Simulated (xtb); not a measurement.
CH₃AlF₂, charge +1, doublet, geometry from GFN2-xTB (such geometries of metal compounds can be far from the true shape) (a state made from the parent by changing its charge; the spin is typed, not shown lowest); GFN2-xTB (xtb).

This input is right and runs as meant.

Here is a job for xtb.
```
$ xtb mol.xyz --gfn 2 --chrg 1 --uhf 1 --json

# file mol.xyz
7

Al     0.16582743     0.13326291     0.00530415
C     -1.49424149    -1.15936547    -0.06057599
H     -1.15408154    -1.98388762    -0.70042866
H     -2.28282133    -0.52474443    -0.48523813
H     -1.63358931    -1.45251016     0.98807008
F     -0.15547099     1.61363510    -0.57832043
F      1.47549151    -0.59308873     0.63299806
```

It converges to -13.80032 Eh.

Edit:
```diff
-$ xtb mol.xyz --gfn 2 --chrg 1 --uhf 1 --json
+$ xtb mol.xyz --gfn 3 --chrg 1 --uhf 1 --json
```

### Question
Predict the outcome of the edited job.

### Answer
--gfn 3 names no method. The program accepts it and gives the same energy as the correct input, -13.80032 Eh, so here the slip does no harm.

Edit:
```diff
-$ xtb mol.xyz --gfn 2 --chrg 1 --uhf 1 --json
+$ xtb mol.xyz --gfn 2 --uhf 1 --json
+# file .CHRG
+2
+
```

### Question
What does the program do after this edit?

### Answer
A .CHRG file left from another job sets the charge, as no --chrg was typed. The run ends without an error, but with the wrong result: -12.96950 Eh against -13.80032 Eh for the correct input (521.3 kcal/mol). Signs: gap 0.71 eV in place of 4.55 eV; gradient norm 0.046 Eh/bohr in place of 0.000 Eh/bohr.

Edit:
```diff
-F      1.47549151    -0.59308873     0.63299806
+F     0.36227704    0.02431016    0.09945824
```

### Question
What happens when this is run?

### Answer
Atom 7 was placed far too close to atom 1. The run ends without an error, but with the wrong result: 159.03111 Eh against -13.80032 Eh for the correct input (172.83 Eh). Signs: gap 5.66 eV in place of 4.55 eV; gradient norm 893.846 Eh/bohr in place of 0.000 Eh/bohr.

Edit:
```diff
-$ xtb mol.xyz --gfn 2 --chrg 1 --uhf 1 --json
+$ xtb mol.xyz --gfn 2 --chrg 1 --uhf 1 --iterations 3 --json
```

### Question
What does the program do after this edit?

### Answer
--iterations 3 is too few SCF cycles. The run doesn't converge: `-1- scf: Self consistent charge iterator did not converge`.
